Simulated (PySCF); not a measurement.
Isomers of C6H10N2. Level of theory: TDDFT PBE0/def2-SVPD, vertical, gas phase, core orbitals frozen in the response (PySCF 2.14.0, density-fitted response routines). Geometries: GFN2-xTB; one conformer of each isolated species. Triplets are in the Tamm–Dancoff approximation. 'Strongest' means the level of largest summed f among the lowest 6 singlets; it needn't be the same kind of state in each.

Question: Rank by computed lowest singlet excitation energy, highest first.
A. `[C@@H]1(CCN=CC1)/C=N\[H]`
B. `c1(ncn(C)c1C)C`
C. `CC#C[C@H](N)/C=N/C`
D. `[H]/N=C(\C#N)CCCC`
E. `CCC1=CN(C)N=C1`

Answer: E (6.30 eV), B (5.38 eV), C (5.17 eV), A (4.90 eV), D (4.62 eV).

| SMILES | S1 (eV) | LUMO (eV) | α (au) | f (strongest) | gap (eV) | S1 mainly |
| --- | --- | --- | --- | --- | --- | --- |
| CCc1cnn(C)c1 | 6.30 | 0.46 | 84.3 | 0.13 | 7.19 | H→L (81%) |
| Cc1ncn(C)c1C | 5.38 | 0.44 | 83.8 | 0.16 | 6.42 | H→L (98%) |
| CC#C[C@H](N)/C=N/C | 5.17 | -0.14 | 91.0 | 0.06 | 6.78 | H-1→L (61%) |
| [H]/N=C\[C@@H]1CC=NCC1 | 4.90 | -0.26 | 81.4 | 0.03 | 6.73 | H→L (63%) |
| [H]/N=C(\C#N)CCCC | 4.62 | -1.95 | 83.8 | 0.10 | 6.50 | H→L (98%) |

H and L stand for HOMO and LUMO.

Mean S1 by what the SMILES shows (count): an aromatic ring 5.84 eV (2); a double or triple bond but no aromatic ring 4.90 eV (3).

- `CCc1cnn(C)c1`: Löwdin shares by element: HOMO carbon 45% or more, nitrogen 27% (atoms not listed hold the other 28%); LUMO nitrogen 37%, carbon 31% or more (atoms not listed hold the other 32%).
- `Cc1ncn(C)c1C`: Löwdin shares by element: HOMO carbon 67% or more, nitrogen 8% or more (atoms not listed hold the other 25%); LUMO carbon 37% or more, hydrogen 18% or more (atoms not listed hold the other 45%).
- `CC#C[C@H](N)/C=N/C`: Löwdin shares by element: HOMO nitrogen 50% or more, carbon 25% or more (atoms not listed hold the other 26%); LUMO carbon 39% or more, nitrogen 33% or more, hydrogen 6% or more (atoms not listed hold the other 21%).
- `[H]/N=C\[C@@H]1CC=NCC1`: Löwdin shares by element: HOMO nitrogen 47% or more, carbon 27% or more (atoms not listed hold the other 27%); LUMO nitrogen 34%, carbon 32% or more (atoms not listed hold the other 34%).
- `[H]/N=C(\C#N)CCCC`: Löwdin shares by element: HOMO nitrogen 60% or more, carbon 17% or more, hydrogen 8% or more; LUMO nitrogen 50%, carbon 40% or more.

Run times: 5 timed runs behind this (TDDFT PBE0/def2-SVPD; inputs of 18 atoms) took 30 to 78 s of wall time each (median 41 s), on one thread of various AMD EPYC, Arm Neoverse and Intel Xeon processors. The hosts were shared with other jobs, which can slow a run.
